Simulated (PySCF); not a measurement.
Geometry (Å), atoms numbered from 1 in this order:
```xyz
39

Si    0.0833    0.1482    0.5063
C     0.3861    0.1396    2.3798
C     0.5151    1.4796    3.1000
H     1.2948   -0.4666    2.5464
H    -0.4333   -0.4512    2.8276
H     0.7073    1.3494    4.1774
H     1.3347    2.0910    2.6939
H    -0.4016    2.0849    3.0130
C     1.7025    0.4590   -0.4157
C     2.3503    1.8075   -0.1127
H     1.4988    0.3702   -1.4950
H     2.4026   -0.3615   -0.1784
H     3.2246    1.9988   -0.7551
H     1.6374    2.6340   -0.2613
H     2.6979    1.8669    0.9303
N    -1.0929    1.4045    0.2656
C    -1.8750    1.7479   -0.9101
C    -3.2028    0.9917   -0.9610
C    -1.0795    1.5273   -2.1885
H    -1.4881    1.7853    1.1179
H    -2.1091    2.8286   -0.8539
H    -3.0160   -0.0859   -1.0931
H    -3.8351    1.3357   -1.7954
H    -3.7694    1.1299   -0.0267
H    -0.8248    0.4616   -2.3029
H    -1.6679    1.8300   -3.0673
H    -0.1471    2.1105   -2.1809
N    -0.6023   -1.3579   -0.0626
C     0.0201   -2.6398   -0.3693
C     0.9962   -3.1084    0.7093
C     0.6756   -2.6426   -1.7483
H    -1.5786   -1.4537    0.1933
H    -0.7970   -3.3817   -0.4064
H     1.8610   -2.4285    0.7805
H     1.3863   -4.1149    0.4903
H     0.5067   -3.1338    1.6944
H     1.5246   -1.9439   -1.7864
H     1.0550   -3.6442   -2.0056
H    -0.0483   -2.3364   -2.5178
```

Non-relativistic, single conformer, gas phase, one averaged value for each set of equivalent atoms. NMR shieldings at KT2/pcSseg-1/GIAO; coordinates at the PBE0-D3(BJ)/def2-SVP level; PySCF.

Scale: 13C, 1H, 29Si against TMS; NH3 for 15N (reference shieldings calculated alike).

```json
{"atoms": "H22/H23/H24/H25/H26/H27/H34/H35/H36/H37/H38/H39", "nucleus": "1H", "count": "12", "δ (ppm)": "?"}
{"atoms": "C18/C19/C30/C31", "nucleus": "13C", "count": "4", "δ (ppm)": "29.2"}
{"atoms": "C17/C29", "nucleus": "13C", "count": "2", "δ (ppm)": "?"}
{"atoms": "C3/C10", "nucleus": "13C", "count": "2", "δ (ppm)": "12.1"}
{"atoms": "H4/H5/H11/H12", "nucleus": "1H", "count": "4", "δ (ppm)": "0.76"}
{"atoms": "Si1", "nucleus": "29Si", "count": "1", "δ (ppm)": "?"}
{"atoms": "H20/H32", "nucleus": "1H", "count": "2", "δ (ppm)": "0.95"}
{"atoms": "N16/N28", "nucleus": "15N", "count": "2", "δ (ppm)": "70.6"}
{"atoms": "H6/H7/H8/H13/H14/H15", "nucleus": "1H", "count": "6", "δ (ppm)": "1.11"}
{"atoms": "H21/H33", "nucleus": "1H", "count": "2", "δ (ppm)": "3.20"}
{"atoms": "C2/C9", "nucleus": "13C", "count": "2", "δ (ppm)": "19.4"}
```

Question: Fill in the missing shifts.

Answer: 
- C17/C29: 50.2 ppm, carbon bonded to 2 C, N, H
- H22/H23/H24/H25/H26/H27/H34/H35/H36/H37/H38/H39: 1.22 ppm, hydrogen on a carbon bonded to C
- Si1: -9.2 ppm, silicon bonded to 2 C, 2 N

Exchangeable OH/NH protons stand at their gas-phase positions; hydrogen bonding in a real sample shifts them, mostly to higher δ. Shifts are as computed. Against solution values, carbons near 30 ppm lie about +2 ppm off and those near 130 ppm about -5 ppm (rms about the fit 1.2 ppm; single classes can miss by 10 ppm). Of 1328 compounds with measured shifts, 309 miss one by over three times the rms of a fit or turn the order of signals round; such compounds aren't used in these exercises. Signals without a measured value on file couldn't be tested in this way. Experimental scales use liquid or dissolved standards, which lie at an offset from isolated NH3 (liquid NH3: subtract about 20 ppm).

The KT2/pcSseg-1 NMR shielding run behind this (39 atoms in its input) took 92 s of wall time on 2 threads of Intel Xeon 6975P-C, with a peak memory of 2.4 GiB. The host was shared with other jobs.
